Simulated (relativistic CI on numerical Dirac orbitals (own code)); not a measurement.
Electric-dipole transitions in Es⁷¹⁺

Calculated at this level of theory: Dirac-Coulomb-Breit CI, orbitals from a KLI potential per configuration, QED by a radiative potential, unscaled Slater integrals (own radial code, finite nucleus).

Configuration list (outside the closed core [Ne]): 3s2 3p6 3d10, 3s2 3p6 3d9 4s, 3s2 3p6 3d9 4p, 3s2 3p6 3d9 4d, 3s2 3p5 3d10 4s, 3s2 3p6 3d9 4f, 3s2 3p6 3d8 4s2, 3s2 3p5 3d10 4p, 3s2 3p6 3d8 4s 4p, 3s2 3p5 3d10 4d, 3s2 3p6 3d9 5s, 3s2 3p6 3d8 4s 4d, 3s2 3p6 3d8 4p2, 3s2 3p5 3d10 4f, 3s 3p6 3d10 4s, 3s2 3p5 3d9 4s2. Levels of other configurations are missing.

```
λ vac (Å)                          Lower                          Upper   A (s⁻¹)  E lower (10³ cm⁻¹)  E upper (10³ cm⁻¹)
   2.4883          3s2 3p6 3d10 1S_0 [1]     3s2 3p5 3d10 4d 1P°_1 [70]  4.85e+14                 0.0             40188.3
   2.6520          3s2 3p6 3d10 1S_0 [1]      3s2 3p6 3d9 4f 1P°_1 [60]  1.50e+15                 0.0             37707.9
   2.7911          3s2 3p6 3d10 1S_0 [1]      3s2 3p6 3d9 4f 1P°_1 [51]  1.09e+15                 0.0             35828.5
   3.0914        3s2 3p6 3d9 4s 3D_3 [2]    3s2 3p5 3d9 4s2 3F°_4 [168]  7.79e+13             25416.8             57764.6
   3.0989          3s2 3p6 3d10 1S_0 [1]     3s2 3p5 3d10 4s 1P°_1 [15]  9.41e+13                 0.0             32269.7
   6.3636      3s2 3p6 3d9 4p 3F°_3 [21]      3s2 3p5 3d10 4p 3D_2 [91]  4.70e+13             32871.7             48586.2
   6.3657        3s2 3p6 3d9 4s 3D_2 [7]     3s2 3p5 3d10 4s 3P°_1 [81]  5.84e+13             27586.2             43295.4
   6.3711       3s2 3p6 3d9 4p 3F°_2 [8]      3s2 3p5 3d10 4p 3D_1 [84]  5.95e+13             28905.7             44601.6
   7.0353     3s2 3p5 3d10 4s 3P°_2 [14]       3s 3p6 3d10 4s 3S_1 [88]  5.85e+13             32225.4             46439.3
   7.5268      3s2 3p6 3d9 4p 3F°_4 [10]       3s2 3p6 3d9 5s 3D_3 [82]  2.81e+13             30699.1             43985.0
   7.5328      3s2 3p6 3d9 4p 3F°_3 [21]       3s2 3p6 3d9 5s 3D_2 [87]  3.15e+13             32871.7             46147.1
   14.636       3s2 3p6 3d9 4p 3P°_2 [4]      3s2 3p5 3d10 4p 3P_1 [30]  8.24e+12             26755.9             33588.2
   14.646        3s2 3p6 3d9 4s 1D_2 [3]     3s2 3p5 3d10 4s 1P°_1 [15]  6.96e+12             25441.7             32269.7
   14.669       3s2 3p6 3d9 4p 3F°_3 [5]      3s2 3p5 3d10 4p 3D_2 [29]  6.12e+12             26766.3             33583.6
   14.672       3s2 3p6 3d9 4d 3G_4 [17]     3s2 3p5 3d10 4d 3F°_3 [66]  4.86e+12             32570.9             39386.7
   14.687        3s2 3p6 3d9 4s 3D_3 [2]     3s2 3p5 3d10 4s 3P°_2 [14]  5.96e+12             25416.8             32225.4
   14.694      3s2 3p6 3d9 4p 3F°_4 [10]      3s2 3p5 3d10 4p 3D_3 [55]  4.82e+12             30699.1             37504.7
   16.982       3s2 3p6 3d9 4p 3F°_2 [8]       3s2 3p6 3d9 4d 3F_2 [34]  4.31e+12             28905.7             34794.3
   17.030  3s2 3p6 3d8 4s 4p 3G°_5 [100]   3s2 3p6 3d8 4s 4d 3H_6 [192]  1.16e+13             52436.3             58308.4
   17.048       3s2 3p6 3d9 4p 3P°_2 [4]       3s2 3p6 3d9 4d 3F_3 [19]  3.64e+12             26755.9             32621.7
   17.078       3s2 3p6 3d9 4p 3F°_3 [5]       3s2 3p6 3d9 4d 3F_3 [19]  4.68e+12             26766.3             32621.7
   17.122       3s2 3p6 3d9 4p 3D°_1 [9]       3s2 3p6 3d9 4d 3F_2 [34]  4.13e+12             28954.0             34794.3
   17.156       3s2 3p6 3d9 4p 3P°_2 [4]       3s2 3p6 3d9 4d 3D_2 [18]  6.12e+12             26755.9             32584.7
   17.207       3s2 3p6 3d9 4p 3F°_2 [8]       3s2 3p6 3d9 4d 3G_3 [32]  8.14e+12             28905.7             34717.2
   17.228       3s2 3p6 3d9 4p 3F°_3 [5]       3s2 3p6 3d9 4d 3G_4 [17]  8.08e+12             26766.3             32570.9
   17.232      3s2 3p5 3d10 4p 3D_2 [29]     3s2 3p5 3d10 4d 3F°_3 [66]  8.23e+12             33583.6             39386.7
   17.345       3s2 3p6 3d9 4p 3D°_1 [9]       3s2 3p6 3d9 4d 3D_1 [33]  6.71e+12             28954.0             34719.2
   17.408       3s2 3p6 3d9 4p 3P°_2 [4]       3s2 3p6 3d9 4d 3P_1 [16]  6.05e+12             26755.9             32500.4
   18.595      3s2 3p6 3d8 4s2 3F_4 [94]  3s2 3p6 3d8 4s 4p 3G°_5 [153]  9.34e+12             51177.0             56554.8
   18.704        3s2 3p6 3d9 4s 3D_3 [2]      3s2 3p6 3d9 4p 3D°_3 [13]  3.80e+12             25416.8             30763.3
   18.716     3s2 3p5 3d10 4s 3P°_2 [14]      3s2 3p5 3d10 4p 3P_2 [57]  3.49e+12             32225.4             37568.5
   18.734        3s2 3p6 3d9 4s 3D_1 [6]      3s2 3p6 3d9 4p 3D°_2 [23]  3.37e+12             27572.6             32910.4
   18.782        3s2 3p6 3d9 4s 3D_2 [7]      3s2 3p6 3d9 4p 3D°_2 [23]  3.51e+12             27586.2             32910.4
   18.791        3s2 3p6 3d9 4s 1D_2 [3]      3s2 3p6 3d9 4p 3D°_3 [13]  2.94e+12             25441.7             30763.3
   18.859        3s2 3p6 3d9 4s 3D_1 [6]      3s2 3p6 3d9 4p 3P°_1 [22]  5.70e+12             27572.6             32874.9
   18.903        3s2 3p6 3d9 4s 1D_2 [3]      3s2 3p6 3d9 4p 1P°_1 [12]  5.89e+12             25441.7             30731.9
   18.920        3s2 3p6 3d9 4s 3D_2 [7]      3s2 3p6 3d9 4p 3F°_3 [21]  6.59e+12             27586.2             32871.7
   18.931        3s2 3p6 3d9 4s 3D_3 [2]      3s2 3p6 3d9 4p 3F°_4 [10]  6.55e+12             25416.8             30699.1
   18.942     3s2 3p5 3d10 4s 3P°_2 [14]      3s2 3p5 3d10 4p 3D_3 [55]  6.56e+12             32225.4             37504.7
   18.953        3s2 3p6 3d9 4s 1D_2 [3]      3s2 3p6 3d9 4p 1D°_2 [11]  5.02e+12             25441.7             30717.9
   37.301       3s2 3p6 3d9 4d 3G_4 [17]      3s2 3p6 3d9 4f 3H°_5 [38]  7.21e+11             32570.9             35251.8
   37.715      3s2 3p6 3d9 4p 3D°_3 [13]       3s2 3p6 3d9 4d 3F_4 [28]  7.66e+11             30763.3             33414.8
   37.845      3s2 3p6 3d9 4p 3F°_3 [21]       3s2 3p6 3d9 4d 3G_4 [45]  1.02e+12             32871.7             35514.1
   37.874      3s2 3p6 3d9 4p 3F°_4 [10]       3s2 3p6 3d9 4d 3G_5 [25]  1.01e+12             30699.1             33339.4
   46.738       3s2 3p6 3d9 4d 3G_5 [25]      3s2 3p6 3d9 4f 3H°_6 [42]  3.96e+11             33339.4             35479.0
```

Terms are leading LS components. Brackets give the number of a level in order of energy, since labels repeat. The list gives strong lines, with weight on those to low levels, without lines whose two gauges differ by over a factor of 2.5, among the lowest 200 of 455 levels, so that lines to higher ones, which can be the strongest, are missing. Levels whose partners in the same complex of configurations lie outside the list can be far off, and so can their lines. Rates are taken at the computed energies, electric ones in the length gauge.

At this charge energies of transitions that change n are usually good to better than 1 %, and those within a shell (Δn = 0) to a few per cent.

(1) From the table, what is the radiative lifetime of 3s2 3p5 3d10 4s 1P°_1?

Results:

(1) The listed rates from this level add up to about 1.01e+14 s⁻¹, 100 % of its decay; with all channels τ = 9.88e-15 s.

LS names give the leading component of a level, which can be under half, so a name can repeat, a term be missing and a line seem to break the LS rules.

Run time: the run behind this took 0.67 s on one thread (processor not recorded).
